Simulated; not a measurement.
`CCC[SiH2]S` + `FC[SiH3]` → `FC([SiH3])[SiH2]S` + `CCC`  (formal exchange of groups at the Si–C bond)

Computed with an electronic-structure code on PBE0-D4/def2-TZVP structures; ΔE is electronic, products minus reactants. CBS: MP2 limit from def2 TZ/QZ plus the TZ coupled-cluster correction, frozen cores. Functionals use def2-TZVPP. One conformer a species, not always the lowest.

`CCC[SiH2]S`:

Cartesian coordinates in Å:
```
C 1.109 -1.919 -0.187
C 0.047 -0.833 -0.251
C 0.582 0.544 0.131
Si -0.681 1.920 0.017
S -2.370 1.610 1.301
H 1.525 -1.999 0.821
H 0.700 -2.895 -0.458
H 1.935 -1.700 -0.868
H -0.375 -0.796 -1.261
H -0.781 -1.097 0.416
H 1.421 0.818 -0.522
H 0.980 0.526 1.152
H -0.111 3.211 0.480
H -1.145 2.058 -1.391
H -2.836 0.552 0.618
```

`FC[SiH3]`:

Cartesian coordinates in Å:
```
F -1.651 -0.704 -0.725
C -0.949 0.200 0.066
Si 0.912 -0.146 -0.027
H -1.317 0.111 1.094
H -1.182 1.212 -0.283
H 1.603 0.849 0.837
H 1.385 -0.006 -1.426
H 1.199 -1.517 0.464
```

`FC([SiH3])[SiH2]S`:

Z-matrix (Å, degrees):
```
C
Si 1 1.896
Si 1 1.892 2 115.0
F 1 1.410 2 108.9 3 -121.2
H 1 1.098 2 109.0 3 121.9
H 2 1.484 1 109.9 3 57.6
H 2 1.487 1 107.6 3 -61.7
H 2 1.485 1 110.0 3 178.6
S 3 2.132 1 110.9 2 -179.5
H 3 1.485 1 108.5 2 -56.5
H 3 1.484 1 109.2 2 63.8
H 9 1.345 3 93.3 1 56.5
```

`CCC`:

Z-matrix (Å, degrees):
```
C
C 1 1.519
H 1 1.094 2 111.1
H 1 1.094 2 111.1 3 119.5
H 1 1.093 2 111.7 3 -120.3
C 2 1.519 1 112.7 3 -59.7
H 2 1.095 1 109.5 3 178.2
H 2 1.095 1 109.5 3 62.4
H 6 1.094 2 111.0 1 59.7
H 6 1.093 2 111.7 1 -180.0
H 6 1.094 2 111.1 1 -59.7
```

```tsv
species	r2SCAN energy (Eh)
`CCC[SiH2]S`	-807.99408
`FC[SiH3]`	-430.39953
`FC([SiH3])[SiH2]S`	-1119.29039
`CCC`	-119.10273
```

Work out ΔE.

ΔE = (-1119.29039) + (-119.10273) − (-807.99408) − (-430.39953) = 0.00049 Eh = +0.01 eV. CCSD(T)/CBS gives +0.05 eV.

Largest T1 diagnostic among the species: 0.012.

Wall times of runs on species here (8 to 15 atoms): PBE0-D4/def2-TZVPP single point (4 runs), 1.7 to 2.4 s each on 2 to 4 threads, plus one NVIDIA H100 GPU for one of the runs; PBE0-D4/def2-TZVP vibrational analysis (2 runs), 55 s to 1.7 min each on 2 threads. They ran on various AMD EPYC, Arm Neoverse and Intel Xeon processors (where recorded). Some hosts and some GPUs were shared with other jobs. The program was a development build.
